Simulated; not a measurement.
Species: neutral meitnerium. Configuration: [Rn] 5f14 6d7 7s2 (a chosen configuration; the ground configuration is not known). Method: scalar-relativistic Kohn-Sham, LDA (Slater exchange, VWN5 correlation), spin-unpolarised, spherical densities, point nucleus; hard spherical wall at 8 bohr; computed with a radial shooting solver on a logarithmic mesh with Libxc functionals.

Unscreened Slater integrals over Kohn-Sham orbitals (eV). Empty in this configuration: 7p.

\begin{tabular}{lr}
integral & value \\ \hline
F0(6d,6d) & 12.478 \\
F2(6d,6d) & 6.4527 \\
F4(6d,6d) & 4.2522 \\
F0(6d,7s) & 10.326 \\
G2(6d,7s) & 3.8418 \\
F0(6d,5f) & 15.966 \\
F2(6d,5f) & 4.4752 \\
F4(6d,5f) & 2.1849 \\
G1(6d,5f) & 1.5807 \\
G3(6d,5f) & 1.3782 \\
G5(6d,5f) & 1.0989 \\
F0(6d,6p) & 14.802 \\
F2(6d,6p) & 6.9230 \\
G1(6d,6p) & 7.5562 \\
G3(6d,6p) & 4.7297 \\
F0(6d,7p) & 7.5454 \\
F2(6d,7p) & 2.5912 \\
G1(6d,7p) & 1.5549 \\
G3(6d,7p) & 1.1209 \\
F0(7s,7s) & 9.2216 \\
F0(7s,5f) & 11.840 \\
G3(7s,5f) & 0.47134 \\
F0(7s,6p) & 11.331 \\
G1(7s,6p) & 1.2316 \\
F0(7s,7p) & 7.1934 \\
G1(7s,7p) & 3.5605 \\
F0(5f,5f) & 31.688 \\
F2(5f,5f) & 16.083 \\
F4(5f,5f) & 10.689 \\
F6(5f,5f) & 7.9288 \\
F0(5f,6p) & 22.779 \\
F2(5f,6p) & 9.2760 \\
G2(5f,6p) & 4.6954 \\
G4(5f,6p) & 3.6930 \\
F0(5f,7p) & 8.0463 \\
F2(5f,7p) & 0.88441 \\
G2(5f,7p) & 0.18751 \\
G4(5f,7p) & 0.16822 \\
F0(6p,6p) & 19.450 \\
F2(6p,6p) & 10.643 \\
F0(6p,7p) & 7.8642 \\
F2(6p,7p) & 1.5596 \\
G0(6p,7p) & 0.22556 \\
G2(6p,7p) & 0.30908 \\
F0(7p,7p) & 6.2759 \\
F2(7p,7p) & 3.4972 \\
\end{tabular}

Derived for the open shells (J is the average intra-shell exchange parameter used in DFT+U). 6d: Racah B = F2/49 - 5 F4/441 = 0.08348 eV, C = 35 F4/441 = 0.3375 eV, C/B = 4.04, F4/F2 = 0.659, J = (F2 + F4)/14 = 0.7646 eV.

Timing: the run behind this took 0.28 s (wall time) on one thread (processor not recorded).
